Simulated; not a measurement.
Species: Cd+. Configuration: [Ar] 3d10 4s2 4p5.75 4d10 5s1 6s0.25 (fractional occupations, a model configuration).

Calculated with a radial shooting solver on a logarithmic mesh with Libxc functionals: scalar-relativistic Kohn-Sham, r2SCAN, spin-polarised, spherical densities, finite nucleus; open shells are filled with parallel spins first (spin-orbit coupling, left out, can overturn this in heavy ions); meta-GGA in the generalised Kohn-Sham scheme; Fermi nuclear charge, rms radius 4.6087 fm.

Energy parts (hartree):
part                        energy
total                  -5594.28610
kinetic                 5821.33053
electron-nucleus      -13506.03568
Hartree                 2244.90820
exchange-correlation    -154.48915

Orbitals (lengths in bohr, moments of r in powers of bohr; <r^-3> diverges for s and p1/2; r(max) is where P^2 peaks; r(90%) holds 90 % of the orbital's charge):
\begin{tabular}{lrrrrrr}
orbital & occ. & eigenvalue (hartree) & r(90%) & r(max) & <r^-3> & <r^2> \\ \hline
1s up & 1 & -977.1127 & 0.0546 & 0.01968 & - & 0.001250 \\
1s down & 1 & -977.1080 & 0.0546 & 0.01968 & - & 0.001250 \\
2s up & 1 & -145.9759 & 0.203 & 0.1112 & - & 0.02042 \\
2s down & 1 & -145.9753 & 0.203 & 0.1112 & - & 0.02042 \\
2p up & 3 & -130.9231 & 0.187 & 0.08900 & 4069 & 0.01611 \\
2p down & 3 & -130.9204 & 0.187 & 0.08901 & 4069 & 0.01611 \\
3s up & 1 & -27.78770 & 0.526 & 0.3233 & - & 0.1462 \\
3s down & 1 & -27.78467 & 0.526 & 0.3234 & - & 0.1462 \\
3p up & 3 & -22.81087 & 0.536 & 0.3168 & 738.9 & 0.1476 \\
3p down & 3 & -22.80712 & 0.536 & 0.3168 & 738.8 & 0.1476 \\
3d up & 5 & -15.03907 & 0.528 & 0.2663 & 100.7 & 0.1333 \\
3d down & 5 & -15.03522 & 0.528 & 0.2664 & 100.7 & 0.1332 \\
4s up & 1 & -4.44039 & 1.28 & 0.7965 & - & 0.8785 \\
4s down & 1 & -4.42390 & 1.28 & 0.7970 & - & 0.8789 \\
4p up & 3 & -2.97260 & 1.42 & 0.8457 & 123.4 & 1.056 \\
4p down & 2.75 & -2.95706 & 1.42 & 0.8463 & 123.2 & 1.054 \\
4d up & 5 & -0.87097 & 1.99 & 0.9760 & 10.54 & 1.900 \\
4d down & 5 & -0.85044 & 1.95 & 0.9755 & 10.69 & 1.846 \\
5s up & 1 & -0.55196 & 3.77 & 2.205 & - & 7.447 \\
5s down & 0 & -0.48365 & 3.83 & 2.190 & - & 7.602 \\
5p up & 0 & -0.31477 & 4.96 & 2.689 & 8.461 & 12.44 \\
5d up & 0 & -0.11214 & 10.00 & 5.986 & 0.2035 & 51.90 \\
6s up & 0.25 & -0.15607 & 9.69 & 6.302 & - & 52.42 \\
\end{tabular}

The highest occupied level is 6s up at -4.247 eV. The configuration is held as typed, so some empty levels lie below it. The density falls to 0.001 e/bohr^3 at r = 3.80 bohr. Summed over all electrons, <r^2> = 49.75 bohr^2, which gives a Langevin (diamagnetic) susceptibility term of -39.4 x 10^-6 cm^3/mol. The spin density at the nucleus is 31.35 e/bohr^3 (1s -0.09, 2s 0.28, 3s 0.34, 4s 0.52, 5s 29.38, 6s 0.91). Spin moment in Bohr magnetons: 1.5. The electron density at the nucleus is 1.636e+05 e/bohr^3 (large components only).

The run behind this took 0.49 s of wall time on one thread (processor not recorded).
